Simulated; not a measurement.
Values are calculated unless marked as measured or tabulated.
All-electron atom: the indium ion In4+ in [Ar] 3d10 4s1.5 4p6 4d9 4f0.5 (fractional occupations, a model configuration). Code: a radial shooting solver on a logarithmic mesh with Libxc functionals. Model: scalar-relativistic Kohn-Sham, PBEsol, spin-polarised, spherical densities, point nucleus; open shells are filled with parallel spins first (spin-orbit coupling, left out, can overturn this in heavy ions).

X-ray form factor f0, the Fourier transform of the density (f0(0) = 45):

sin(theta)/lambda (1/angstrom)  f0 (electrons)
0.05                                    44.529
0.1                                     43.224
0.15                                    41.317
0.2                                     39.027
0.25                                    36.539
0.3                                     34.008
0.4                                     29.293
0.5                                     25.460
0.6                                     22.566
0.8                                     18.727
1                                       16.026
1.25                                    13.068
1.5                                     10.490
2                                        7.099

Cost: the run behind this took 0.28 s of wall time on one thread (processor not recorded).
